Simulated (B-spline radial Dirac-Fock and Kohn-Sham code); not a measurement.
## Subshell photoionisation cross sections of Th⁴⁺ against photon energy

System: thorium as Th⁴⁺, 1s2 2s2 2p6 3s2 3p6 3d10 4s2 4p6 4d10 4f14 5s2 5p6 5d10 6s2 6p6.

The computed values come from a B-spline atomic structure program: a relativistic central-field model (Hartree-Slater potential of the initial state, Latter tail, multipole expansion of the photon field, Dirac-Fock thresholds). Values are in kb per electron; a dash marks an energy below the computed threshold.

| hν (eV) | 2p3/2 | 4p1/2 | 5p1/2 | 6p1/2 | 6p3/2 |
| --- | --- | --- | --- | --- | --- |
| 75.5 | – | – | – | 290 | 124 |
| 316 | – | – | 35.7 | 6.75 | 11.9 |
| 326 | – | – | 32.5 | 6.40 | 11.4 |
| 348 | – | – | 27.2 | 5.74 | 10.6 |
| 372 | – | – | 23.2 | 5.17 | 9.73 |
| 492 | – | – | 14.1 | 3.49 | 6.77 |
| 530 | – | – | 12.9 | 3.17 | 6.12 |
| 868 | – | – | 7.86 | 1.79 | 3.09 |
| 1120 | – | – | 6.16 | 1.33 | 2.12 |
| 1420 | – | 12.8 | 4.80 | 0.993 | 1.46 |
| 2400 | – | 8.87 | 2.48 | 0.495 | 0.614 |
| 2930 | – | 7.10 | 1.88 | 0.372 | 0.433 |
| 3830 | – | 5.03 | 1.26 | 0.246 | 0.265 |
| 5650 | – | 2.75 | 0.665 | 0.129 | 0.124 |
| 5920 | – | 2.54 | 0.614 | 0.119 | 0.113 |
| 8030 | – | 1.49 | 0.352 | 0.0679 | 0.0594 |
| 11700 | – | 0.713 | 0.168 | 0.0322 | 0.0255 |
| 12500 | – | 0.622 | 0.146 | 0.0281 | 0.0219 |
| 12700 | – | 0.602 | 0.142 | 0.0272 | 0.0211 |
| 16200 | – | 0.359 | 0.0842 | 0.0162 | 0.0118 |
| 25800 | 1.74 | 0.124 | 0.0291 | 0.00558 | 0.00359 |
| 37800 | 0.563 | 0.0489 | 0.0114 | 0.00220 | 0.00127 |
| 92700 | 0.0349 | 0.00458 | 0.00108 | 0.000207 | 9.32e-05 |
| 154000 | 0.00699 | 0.00113 | 0.000266 | 5.11e-05 | 1.98e-05 |

At 154000 eV the multipoles beyond E1 give 45.9 % of 2p3/2, 40.3 % of 4p1/2, 40.2 % of 5p1/2, 40.2 % of 6p1/2, 44.2 % of 6p3/2.

Run: 12 s of CPU time on 1 thread of Neoverse-N1 (shared host), peak memory 0.49 GiB.
